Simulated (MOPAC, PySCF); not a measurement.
C5H13MoNO2 with the pieces (SMILES) C=C, C[O-], neutral singlet in the gas phase. The multiplicity was assumed; other spin states weren't computed. In the def2 sets core potentials replace the inner electrons of Mo.

Cartesian coordinates (Å):
```xyz
22

Mo     0.6712     0.0412     1.3798
C      2.0499     0.1532     0.1054
H      3.1417     0.2050     0.1851
H      1.6363     0.1751    -0.9224
N      1.5479     0.0235     2.8623
H      1.8954     0.0186     3.8186
O     -0.4394     1.5455     1.1497
C     -0.4573     2.7474     0.4325
H     -1.5036     3.0532     0.2551
H      0.0419     3.5490     1.0058
H      0.0509     2.6441    -0.5445
O     -0.2720    -1.5547     1.0201
C     -0.0951    -2.7665     0.3443
H     -1.0480    -3.0729    -0.1245
H      0.6773    -2.6808    -0.4434
H      0.2132    -3.5633     1.0450
C     -0.8976    -0.2672    -2.3818
C     -1.8089     0.0941    -1.4749
H     -0.3464    -1.2102    -2.2964
H     -0.6647     0.3605    -3.2490
H     -2.0321    -0.5309    -0.6044
H     -2.3608     1.0362    -1.5623
```
Charge 0, multiplicity 1.

All levels are single points at this geometry (r2SCAN-D4/def2-SVP); Pople sets use spherical d functions. Orbital energies aren't observables, and empty levels follow the basis.

HF/6-31G* (LANL2DZ on Mo) in PySCF gives dipole (D) = 1.81.

### Question
Estimate the dipole (D) from each of these levels: B3LYP-D3(BJ)/def2-TZVP in PySCF; PBE-D3(BJ)/def2-TZVP in PySCF; TPSSh-D3(BJ)/def2-TZVP in PySCF; B3LYP/6-31G* (LANL2DZ on Mo) in PySCF; PBE/6-31G* (LANL2DZ on Mo) in PySCF; AM1 in MOPAC; PM6 in MOPAC; PM7 in MOPAC.

### Answer

| level | dipole (D) |
|---|---|
| B3LYP-D3(BJ)/def2-TZVP in PySCF | 0.57 |
| PBE-D3(BJ)/def2-TZVP in PySCF | 0.41 |
| TPSSh-D3(BJ)/def2-TZVP in PySCF | 0.49 |
| B3LYP/6-31G* (LANL2DZ on Mo) in PySCF | 0.87 |
| PBE/6-31G* (LANL2DZ on Mo) in PySCF | 0.69 |
| AM1 in MOPAC | 1.13 |
| PM6 in MOPAC | 1.05 |
| PM7 in MOPAC | 2.00 |
